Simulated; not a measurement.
Reactions of C₃H₆OS, SMILES `CCC(O)=S`.

Gas-phase electronic energies from the program, PBE0-D4/def2-TZVP geometries. CCSD(T)/CBS adds triple-zeta CCSD(T) − MP2 to the extrapolated MP2 energy (def2 sets, frozen cores). This one scheme is used for every species. Elements past krypton have def2 core potentials. For I outer-core shells are correlated without core-valence functions, which leaves a few kJ/mol of doubt a bond. One conformer a species, not always the lowest.

| reaction | HF/CBS(def2) (kJ/mol) | CCSD/CBS(def2) (kJ/mol) | CCSD(T)/CBS(def2) (kJ/mol) |
| --- | --- | --- | --- |
| `CCC(O)=S` + silanol → `OC(=S)O[SiH3]` + ethane | -42 | -27 | -27 |
| `CCC(O)=S` + `[NH2][AlH][OH]` → `[CH3][Al]([NH2])[OH]` + `CC(O)=S` | -68 | -70 | -70 |
| `CCC(O)=S` + `[OH][AlH][I]` → `CC[O][AlH][I]` + `OC=S` | 55 | 67 | 68 |
| `CCC(O)=S` + H₂ → `OC=S` + ethane | -60 | -41 | -35 |
| `CCC(O)=S` + H₂O → CH₃OH + `CC(O)=S` | 12 | 33 | 35 |
| `CCC(O)=S` + `CBN` → `CCCBN` + `OC=S` | 38 | 36 | 37 |

Largest T1 diagnostic: 0.018, for `OC=S`.

Wall-clock times of runs on species here: PBE0-D4/def2-TZVP vibrational analysis (11 runs), 0.15 s to 2.2 min each. They ran on 2 threads of various Arm Neoverse and Intel Xeon processors (where recorded). Some shared hosts; development build.
